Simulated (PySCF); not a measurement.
# A series of derivatives of C1C[CH2][AlH][CH2]1

Parent skeleton `[CH2:1]1[CH2:2][CH2:3][AlH:4][CH2:5]1`; one hydrogen on atom 1 is replaced by X. Hydrogens on one atom are averaged.

- structure optimised with PBE0-D3(BJ)/def2-SVP
- σ from GIAO-PBE0/pcSseg-1
- run in PySCF
- relativity neglected, averaged over atoms made equivalent by symmetry, fast rotation or ring inversion, in vacuum, a single conformation

δ = σ(ref) − σ, references computed at the same level: $^{13}$C (184.41 ppm), $^{1}$H (31.27 ppm) against TMS; AlH4- for $^{27}$Al (489.28 ppm).

Parent (X = H): C1 30.2, C2 30.2, C3 12.3, Al4 251.6, C5 12.3, H(C1) 1.64, H(C2) 1.64, H(C3) 0.25, H(Al4) 5.85 ppm. Effects are Δδ = δ(X) − δ(H), positive for deshielding.

Question: Give Δδ (ppm) for X = N(SiH3)2, ethynyl, OSiMe3, CF=CF2, BMe2.

Answer: 
```tsv
X	SMILES	C1	C2	C3	Al4	C5	H(C1)	H(C2)	H(C3)	H(Al4)
N(SiH3)2	[SiH3]N([SiH3])[C@@H]1C[CH2][AlH][CH2]1	+32.4	+8.6	+1.5	-3.4	+5.8	+1.04	+0.21	+0.28	-0.01
ethynyl	C#C[C@H]1C[CH2][AlH][CH2]1	+1.6	+4.0	-6.5	-15.8	+9.2	+1.49	+0.12	+0.21	-0.08
OSiMe3	C[Si](C)(C)O[C@H]1C[CH2][AlH][CH2]1	+46.4	+9.0	-0.2	-2.4	+13.6	+1.82	+0.08	+0.14	-0.03
CF=CF2	FC(F)=C(F)[C@@H]1C[CH2][AlH][CH2]1	+8.8	+2.7	+1.0	-3.9	+2.6	+0.45	+0.14	+0.26	-0.01
BMe2	CB(C)[C@@H]1C[CH2][AlH][CH2]1	+12.0	-0.7	+1.3	-5.0	-6.2	-0.42	-0.03	+0.18	+0.09
```

Question: Which position responds most, and to which substituents?

Answer: C1: from +1.6 ppm with ethynyl to +46.4 ppm with OSiMe3.

Time and hardware: 6 timed runs behind this (PBE0/pcSseg-1 NMR shielding; inputs of 14 to 27 atoms) took 8.6 s to 3.6 min of wall time each (median 58 s), on one thread of various Arm Neoverse and Intel Xeon processors (where recorded). Some hosts were shared with other jobs.
